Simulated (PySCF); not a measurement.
C7H9FO.
Geometry (GFN2-xTB, Å), atoms numbered from 1 in this order:
```xyz
18
C7H9FO angstrom
C      3.5520    0.3558   -0.0297
C      2.1527    0.0036   -0.0671
C      0.9841   -0.2643   -0.0899
C     -0.4187   -0.6280   -0.1050
F     -0.5346   -1.9562   -0.5210
C     -1.2805    0.2642   -1.0155
C     -2.5377    0.4788   -0.1674
O     -2.0730    0.5175    1.1654
C     -1.0975   -0.4886    1.2834
H      3.7041    1.3285   -0.4960
H      3.8963    0.3970    1.0032
H      4.1338   -0.3912   -0.5682
H     -0.7698    1.2102   -1.1937
H     -1.4801   -0.2284   -1.9645
H     -3.2378   -0.3585   -0.3031
H     -3.0492    1.4191   -0.3692
H     -0.3987   -0.1975    2.0687
H     -1.5543   -1.4556    1.5380
```

NICS is the negative of the GIAO shielding at a point without a nucleus: at the ring centre (0) and 1 Å above and below it (1); zz is the component along the ring normal. Level: GIAO PBE0/pcSseg-1 (PySCF, non-relativistic, gas phase) on the GFN2-xTB geometry, one conformer.

Ring bond lengths (Å), with Mayer bond orders in brackets: C4–C6 1.539 (0.98), C6–C7 1.532 (1.04), C7–O8 1.412 (0.92), O8–C9 1.406 (0.95), C9–C4 1.552 (0.98).

Q: What do the NICS probes read (ppm)?

A: 
```
          ring                                             type  NICS(0)  NICS(1), two faces  NICS(1)zz, two faces  rms pucker (Å)  centre to ring atoms, mean (Å)
C4–C6–C7–O8–C9  5-membered ring with O; formal bonds all single     -6.2         -2.5 / -4.1           -3.5 / -6.1            0.16                            1.25
```

Q: What can be read from them?

A: 
- C4–C6–C7–O8–C9: mean NICS(1)zz -4.8 ppm, shielded. C4, C6, C7, C9 have four or more neighbours, so the value isn't read as a sign of a π ring current. A hydrogen on C7, outside the ring, lies only 1.37 Å from a NICS(1) probe, which then mostly feels that atom.

Q: What field does 1 T along the ring normal induce along that normal at the second NICS(1) probe listed for ring C4–C6–C7–O8–C9, 1 Å off the ring?

A: NICSzz × B0 = -6.1 ppm × 1 T = -6 μT, against the applied field.

Q: Give the inner angles of the rings and the Hirshfeld charges of the ring atoms.

A: 
- C4–C6–C7–O8–C9: C4 103.4° (+0.110 e), C6 102.3° (-0.084 e), C7 104.9° (+0.002 e), O8 106.7° (-0.153 e), C9 107.0° (-0.006 e); sum 524.4° against 540° for a flat convex ring.

Q: How shielded are the nuclei of the rings and their hydrogens (means over atoms taken as equivalent)?

A: 
```json
{"atoms": "C4", "environment": "sp3 C–F carbon", "σ isotropic (ppm)": "90.1", "principal values of the symmetric part, first atom (ppm)": "57.1, 83.8, 129.3"}
{"atoms": "C6", "environment": "ring CH2 carbon", "σ isotropic (ppm)": "138.3", "principal values of the symmetric part, first atom (ppm)": "115.8, 132.5, 166.7"}
{"atoms": "C7", "environment": "sp3 carbon bound to oxygen", "σ isotropic (ppm)": "114.7", "principal values of the symmetric part, first atom (ppm)": "71.5, 104.8, 167.7"}
{"atoms": "O8", "environment": "cyclic ether oxygen", "σ isotropic (ppm)": "269.3", "principal values of the symmetric part, first atom (ppm)": "180.7, 262.1, 365.2"}
{"atoms": "C9", "environment": "sp3 carbon bound to oxygen", "σ isotropic (ppm)": "98.9", "principal values of the symmetric part, first atom (ppm)": "66.2, 95.4, 135.1"}
{"atoms": "H13", "environment": "methylene hydrogen", "σ isotropic (ppm)": "29.43", "principal values of the symmetric part, first atom (ppm)": "24.6, 29.4, 34.3"}
{"atoms": "H14", "environment": "methylene hydrogen", "σ isotropic (ppm)": "29.32", "principal values of the symmetric part, first atom (ppm)": "26.2, 27.5, 34.2"}
{"atoms": "H15", "environment": "methylene hydrogen", "σ isotropic (ppm)": "27.76", "principal values of the symmetric part, first atom (ppm)": "22.9, 26.7, 33.7"}
{"atoms": "H16", "environment": "methylene hydrogen", "σ isotropic (ppm)": "27.49", "principal values of the symmetric part, first atom (ppm)": "23.3, 25.8, 33.4"}
{"atoms": "H17", "environment": "methylene hydrogen", "σ isotropic (ppm)": "27.17", "principal values of the symmetric part, first atom (ppm)": "23.5, 27.4, 30.7"}
{"atoms": "H18", "environment": "methylene hydrogen", "σ isotropic (ppm)": "27.53", "principal values of the symmetric part, first atom (ppm)": "23.3, 27.9, 31.5"}
```

The PBE0/pcSseg-1 NMR shielding run behind this (18 atoms in its input) needed 31 s of wall time on one thread of Arm Neoverse V1, with a peak memory of 0.86 GiB. The host was shared with other jobs.
